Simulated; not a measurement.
An input meant for anthraquinone (C₁₄H₈O₂) (charge 0, singlet).

```yaml
crystal:
  periodic: [false, false, false]
  atoms:
    - {symbol: O, position_ang: [0.111070, -2.503147, -1.058642]}
    - {symbol: C, position_ang: [0.060796, -1.369775, -0.579461]}
    - {symbol: C, position_ang: [1.292728, -0.666153, -0.109623]}
    - {symbol: C, position_ang: [2.533059, -1.321931, -0.220968]}
    - {symbol: C, position_ang: [3.704717, -0.689671, 0.210328]}
    - {symbol: C, position_ang: [3.647299, 0.606380, 0.757869]}
    - {symbol: C, position_ang: [2.418405, 1.266127, 0.872378]}
    - {symbol: C, position_ang: [1.234962, 0.638050, 0.441272]}
    - {symbol: C, position_ang: [-0.060574, 1.370444, 0.577867]}
    - {symbol: O, position_ang: [-0.110734, 2.504179, 1.056197]}
    - {symbol: C, position_ang: [-1.292600, 0.666544, 0.108687]}
    - {symbol: C, position_ang: [-2.533020, 1.322026, 0.220725]}
    - {symbol: C, position_ang: [-3.704841, 0.689312, -0.209477]}
    - {symbol: C, position_ang: [-3.647462, -0.606872, -0.756695]}
    - {symbol: C, position_ang: [-2.418449, -1.266256, -0.872059]}
    - {symbol: C, position_ang: [-1.234852, -0.637723, -0.442050]}
    - {symbol: H, position_ang: [2.542140, -2.333549, -0.653198]}
    - {symbol: H, position_ang: [4.672923, -1.205723, 0.121702]}
    - {symbol: H, position_ang: [4.570743, 1.100751, 1.096155]}
    - {symbol: H, position_ang: [2.337845, 2.278551, 1.295204]}
    - {symbol: H, position_ang: [-2.542060, 2.333730, 0.652745]}
    - {symbol: H, position_ang: [-4.673135, 1.205097, -0.120222]}
    - {symbol: H, position_ang: [-4.571035, -1.101642, -1.094049]}
    - {symbol: H, position_ang: [-2.337915, -2.278759, -1.294694]}
basis:
  gaussian: {orbitals: "6-31++G**"}
total_charge: -2
hamiltonian: {xc: {name: CAM-B3LYP}, dispersion: d3bj}
scf: {lower_state_search: off}
```

```sh
$ dft run in.yaml --threads 4 --pin off --events-out ev --progress --plain --max-ram 6963MiB
```

Shortened log:

```
Functional definition: CAM-B3LYP
  name "CAM-B3LYP"
  cite "Yanai, Tew & Handy, Chem. Phys. Lett. 393, 51 (2004) doi:10.1016/j.cplett.2004.06.011"
  cite "Iikura, Tsuneda, Yanai & Hirao, J. Chem. Phys. 115, 3540 (2001) doi:10.1063/1.1383587"
  cite "Becke, Phys. Rev. A 38, 3098 (1988) doi:10.1103/PhysRevA.38.3098"
  cite "Lee, Yang & Parr, Phys. Rev. B 37, 785 (1988) doi:10.1103/PhysRevB.37.785"
  cite "Vosko, Wilk & Nusair, Can. J. Phys. 58, 1200 (1980) doi:10.1139/p80-159"
  parameter alpha = 0.19
  parameter beta = 0.46
  parameter omega = 0.33/bohr
  parameter ac = 0.81
  # Exact exchange under (alpha + beta erf(omega r))/r, Becke's under what is left of 1/r.
  exchange = (1 - alpha - beta)*b88_x + beta*b88_x_sr(omega) + alpha*exact_x + beta*exact_x_lr(omega)
  correlation = (1 - ac)*vwn5_c + ac*lyp_c
these checks for a lower state are left out or cut short: stability, starts, cluster_reference, orbital_swaps, neighbouring_geometries, increment
3440 factors; their error is unknown
898 factors; integrals over basis functions are off by at most 2.2e-5 eV
mean field evaluation 1: about -18721.0771 eV, gradient 7.0e1 eV
mean field evaluation 2: about -18710.2279 eV, gradient 9.6e1 eV
mean field evaluation 4: about -18732.2525 eV, gradient 8.0e0 eV
mean field evaluation 8: about -18732.4385 eV, gradient 3.1e-1 eV
mean field evaluation 16: about -18732.2863 eV, gradient 1.5e-3 eV
mean field -18732.28625390 eV, -688.3988226313 hartree, gradient 9.7e-6 eV, S^2 0.000000; 0 other end points of the search recorded, 0 dependent functions left out
reference -18732.28644808 eV, -688.3988297672 hartree; 55, 55 occupied and 297, 297 virtual orbitals, 3440 factors
Total energy: -18733.01980530 eV, -688.4257801477 hartree
Checks for a lower state left out: stability, starts, cluster_reference, orbital_swaps, neighbouring_geometries, increment
```

In this input the charge is far from what the species holds (-2 typed, 0 meant). The calculation finished and met its thresholds. The result belongs to that input, not to the species as meant.

The 6-31G sets use Cartesian d functions. A multiply charged anion in the gas phase is held together partly by the finite basis.

Time and hardware: the run behind this (24 atoms in its input) took 13 s of wall time on 4 threads of Intel Xeon Platinum 8488C. The host was shared, so the time is rough. The program was a development build.
